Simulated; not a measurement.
Question: The mean radii <r> (bohr) of the occupied orbitals of an atom or ion are listed with their occupations. All-electron calculation, Dirac Kohn-Sham, PBE, spin-unpolarised, spherical densities, point nucleus. Program: a radial shooting solver on a logarithmic mesh with Libxc functionals.

orbital  occ.      <r>
1s1/2       2  0.01100
2s1/2       2  0.04529
2p1/2       2  0.03589
2p3/2       4  0.04810
3s1/2       2   0.1191
3p1/2       2   0.1111
3p3/2       4   0.1328
3d3/2       4   0.1136
3d5/2       6   0.1197
4s1/2       2   0.2564
4p1/2       2   0.2530
4p3/2       4   0.2937
4d3/2       4   0.2862
4d5/2       6   0.2974
4f5/2       6   0.2782
4f7/2       8   0.2835
5s1/2       2   0.5151
5p1/2       2   0.5283
5p3/2       4   0.6120
5d3/2       4   0.6599
5d5/2       6   0.6872
6s1/2       2    1.103
6p1/2       2    1.202
6p3/2       4    1.431
5f5/2       6   0.8777
5f7/2       8   0.9012

Name the element and its charge. Open shells, if any, are shared by 2j + 1.

Answer: Z = 105, dubnium, charge +5: Db5+ in [Rn] 5f14. The 1s radius gives Z: for a bare nucleus <r> = (2 gamma + 1)/(2Z) with gamma = sqrt(1 - (Z/c)^2), 0.01088 bohr for Z = 105, and screening makes it slightly larger (0.01100 here). The occupations add up to 100, and the charge is Z minus that.

The calculation behind this took 0.21 s of wall time on one thread (processor not recorded).
